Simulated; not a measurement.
Values are calculated unless marked as measured or tabulated.
Po4+, 80 electrons, occupied as [Hg] (the NIST ground configuration). Code: a radial shooting solver on a logarithmic mesh with Libxc functionals. Model: Dirac Kohn-Sham, AM05, spin-unpolarised, spherical densities, finite nucleus; Fermi nuclear charge, rms radius 5.5628 fm.

Normalised radial functions P(r) = r R(r) (large component), r in bohr:

r            5s1/2    6s1/2    6p1/2
0.0008021   0.0896   0.0373   0.0044
0.001255    0.1221   0.0509   0.0069
0.001965    0.1616   0.0674   0.0110
0.003075    0.2043   0.0851   0.0179
0.004814    0.2385   0.0994   0.0298
0.007534    0.2393   0.0997   0.0496
0.01179     0.1673   0.0696   0.0798
0.01846    -0.0124  -0.0053   0.1167
0.02889    -0.2618  -0.1092   0.1376
0.04521    -0.3693  -0.1535   0.0905
0.07077    -0.0396  -0.0152  -0.0608
0.1108      0.4935   0.2058  -0.1917
0.1734      0.1891   0.0715  -0.0245
0.2714     -0.7256  -0.3016   0.2683
0.4247     -0.0797   0.0188  -0.0001
0.6648      1.2622   0.4698  -0.4232
1.04        0.9418  -0.1921   0.0369
1.629       0.1912  -0.8700   0.7496
2.549       0.0089  -0.5414   0.6447
3.99        0.0000  -0.0922   0.1668
6.244       0.0000  -0.0028   0.0093

5s1/2: eigenvalue -212.04 eV, 4 radial nodes at r = 0.0180, 0.0730, 0.189, 0.435 bohr, <r> = 0.810 bohr, 90 % of the charge inside 1.15 bohr. 6s1/2: eigenvalue -53.874 eV, 5 radial nodes at r = 0.0180, 0.0728, 0.187, 0.419, 0.953 bohr, <r> = 1.88 bohr, 90 % of the charge inside 2.66 bohr. 6p1/2 (empty): eigenvalue -42.365 eV, 4 radial nodes at r = 0.0607, 0.179, 0.425, 1.02 bohr, <r> = 2.12 bohr, 90 % of the charge inside 3.02 bohr.

Timing: the calculation behind this took 0.15 s of wall time on one thread (processor not recorded).
